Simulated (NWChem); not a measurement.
```csv
,SMILES,formula,geometry optimised at
A,CB(O)P,CH6BOP,PBE0/def2-SVP
B,[CH3][Al]([F])[AsH2],CH5AlAsF,PBE0/def2-SVP
C,B(F)(O)[SeH],BH2SeOF,B3LYP/6-31G* (spherical d)
D,C[SiH2]Br,CH5BrSi,PBE0/def2-SVP
```

Problem. Rank by dipole moment, lowest first, as NWChem gives it at PBE0/STO-3G. Flexible species stand in one conformer each, which need not be the lowest.

Solution. B (1.55 D), A (1.99 D), D (2.25 D), C (2.56 D)
